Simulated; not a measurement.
Problem. At+, 84 electrons, occupied as [Xe] 4f14 5d10 6s1.5 6p4.5 (fractional occupations, a model configuration). Method: scalar-relativistic Kohn-Sham, PBE, spin-polarised, spherical densities, finite nucleus; open shells are filled with parallel spins first (spin-orbit coupling, left out, can overturn this in heavy ions); Fermi nuclear charge, rms radius 5.5391 fm; computed with a radial shooting solver on a logarithmic mesh with Libxc functionals. Some entries of the table are withheld. Estimate them.

orbital,occ.,eigenvalue (eV),<1/r> (bohr^-1),<r> (bohr)
1s up,1,-95867.07,107.2,0.01529
1s down,1,-95867.02,107.2,0.01529
2s up,1,-17389.59,25.21,0.06431
2s down,1,-17389.57,25.21,0.06431
2p up,3,-14797.83,21.86,0.05883
2p down,3,-14797.80,21.86,0.05883
3s up,1,-4250.498,9.337,0.1659
3s down,1,-4250.468,9.337,0.1659
3p up,3,-3514.772,8.373,0.1685
3p down,3,-3514.739,8.373,0.1685
3d up,5,-2796.972,7.833,0.1528
3d down,5,-2796.942,7.833,0.1528
4s up,1,-1008.614,4.040,0.3633
4s down,1,-1008.564,4.040,0.3633
4p up,3,-767.5479,3.612,0.3884
4p down,3,-767.4939,3.612,0.3884
4d up,5,-498.6108,3.255,0.4064
4d down,5,-498.5494,3.255,0.4064
4f up,7,-204.4063,2.883,0.4177
4f down,7,-204.3384,2.883,0.4177
5s up,1,-196.2262,1.741,0.7888
5s down,1,-196.0920,1.741,0.7887
5p up,3,-126.7142,1.498,0.8950
5p down,3,-126.5675,1.499,0.8943
5d up,5,-49.5001,1.170,(1)
5d down,5,-49.1608,1.176,(2)
6s up,1,(3),0.6726,1.916
6s down,0.5,(4),0.6766,1.911
6p up,3,-15.4038,0.5188,2.441
6p down,1.5,-14.0825,0.5133,2.476

Solution. 
(1) 5d up <r> (bohr): 1.122
(2) 5d down <r> (bohr): 1.116
(3) 6s up eigenvalue (eV): -28.9048
(4) 6s down eigenvalue (eV): -27.6145

Timing: the run behind this took 0.28 s on one thread (processor not recorded).
